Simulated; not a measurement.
Results of a calculation; reference values are marked as such.
Th2+, 88 electrons, occupied as [Rn] 5f1 6d1 (the NIST ground configuration). Code: a radial shooting solver on a logarithmic mesh with Libxc functionals. Model: scalar-relativistic Kohn-Sham, PBE, spin-unpolarised, spherical densities, point nucleus.

Unscreened Slater integrals over Kohn-Sham orbitals (eV).

integral    value
F0(5f,5f)  15.121
F2(5f,5f)  7.2983
F4(5f,5f)  4.6719
F6(5f,5f)  3.3944
F0(5f,6d)  10.198
F2(5f,6d)  3.8713
F4(5f,6d)  2.2113
G1(5f,6d)  2.9322
G3(5f,6d)  2.0637
G5(5f,6d)  1.5191
F0(5f,6p)  13.665
F2(5f,6p)  6.5102
G2(5f,6p)  5.0312
G4(5f,6p)  3.5885
F0(5f,6s)  15.365
G3(5f,6s)  5.3029
F0(6d,6d)  8.5608
F2(6d,6d)  4.5735
F4(6d,6d)  3.0561
F0(6d,6p)  9.9827
F2(6d,6p)  4.6995
G1(6d,6p)  4.9963
G3(6d,6p)  3.1475
F0(6d,6s)  10.396
G2(6d,6s)  2.4043
F0(6p,6p)  12.908
F2(6p,6p)  7.0750
F0(6p,6s)  14.068
G1(6p,6s)  8.8110
F0(6s,6s)  15.780

Derived for the open shells (J is the average intra-shell exchange parameter used in DFT+U). 5f: F4/F2 = 0.640, F6/F2 = 0.465, J = (286 F2 + 195 F4 + 250 F6)/6435 = 0.5978 eV. 6d: Racah B = F2/49 - 5 F4/441 = 0.05869 eV, C = 35 F4/441 = 0.2425 eV, C/B = 4.13, F4/F2 = 0.668, J = (F2 + F4)/14 = 0.5450 eV.

Timing: the calculation behind this needed 0.26 s of wall time on one thread (processor not recorded).
